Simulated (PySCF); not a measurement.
# Relatives of isopentane: C–C bond dissociation enthalpy (kJ/mol), weakest such bond computed

These are calculated values, M06-2X/def2-TZVP in PySCF (grid level 3) at geometries from PBE0-D3(BJ)/def2-SVP. Enthalpies at 298.15 K use unscaled GFN2-xTB harmonic frequencies. These were taken at the GFN2-xTB minima.

Starting point: isopentane, `CCC(C)C` (C5H12), 355 (`[CH2]C` + `C[CH]C`).

| molecule | value | change | site or products |
| --- | --- | --- | --- |
| `CC(C)[SiH3]` (C3H10Si) | 352 | -3 | CH3• + `C[CH][SiH3]` |
| `CC(C)[SeH]` (C3H8Se) | 360 | 5 | CH3• + `C[CH][SeH]` |

Gas phase, one low conformer a species, no spin-orbit coupling; the best conformer of a species may have been missed, which can turn small differences round.

Q: How does the value change on going from the starting point to isopropyl methyl sulfide, `CSC(C)C` (C4H10S)?

A: It falls by 8 to 347 (`C[CH]SC` + CH3•).

---

Relatives of 2-methoxythioanisole: ionisation energy (adiabatic, 0 K with zero-point energy, eV)

Level of theory: ωB97X-D3(BJ)/ma-def2-SVP single points in PySCF, grid level 2; every species was optimised with PBE0-D3(BJ)/def2-SVP. Zero-point energies come from unscaled GFN2-xTB harmonic frequencies. These were taken at the GFN2-xTB minima.

Starting point: 2-methoxythioanisole, `COc1ccccc1SC` (C8H10OS), 7.62.

```csv
molecule,value,change
"2-(methylthio)naphthalene, CSc1ccc2ccccc2c1 (C11H10S)",7.63,0.01
"2-fluoronaphthalene, Fc1ccc2ccccc2c1 (C10H7F)",8.21,0.58
```

Gas phase, one low conformer a species, no spin-orbit coupling; the best conformer of a species may have been missed, which can turn small differences round.

Problem. How does the value change on going from the starting point to `COc1cccc2ccccc12` (C11H10O)?

Solution. It falls by 0.12 to 7.50.

Differences come from unrounded values, so a last digit can differ from that of the printed terms.

---

**Relatives of 1-vinylnaphthalene: ionisation energy (adiabatic, 0 K with zero-point energy, eV)**

Computed at ωB97X-D3(BJ)/ma-def2-SVP // PBE0-D3(BJ)/def2-SVP with PySCF (density fitting, grid level 2). Zero-point energies come from unscaled GFN2-xTB harmonic frequencies. These were taken at the GFN2-xTB minima.

Starting point: 1-vinylnaphthalene, `C=Cc1cccc2ccccc12` (C12H10), 7.73.

```
                                             molecule  value  change
N-methyldiphenylamine, CN(c1ccccc1)c1ccccc1 (C13H13N)   7.11   -0.62
     dibenzothiophene, c1ccc2c(c1)sc1ccccc12 (C12H8S)   8.01    0.28
```

Gas phase, one low conformer a species, no spin-orbit coupling; the best conformer of a species may have been missed, which can turn small differences round.

How does the value change on going from the starting point to 2-fluoronaphthalene, `Fc1ccc2ccccc2c1` (C10H7F)?

It rises by 0.47 to 8.21.

Differences come from unrounded values, so a last digit can differ from that of the printed terms.

Timing: 11 timed runs behind this (inputs of 12 to 27 atoms) needed 6 to 17 min of wall time each (median 10 min), on one thread of various Arm Neoverse and Intel Xeon processors. The hosts were shared, so the times are rough.
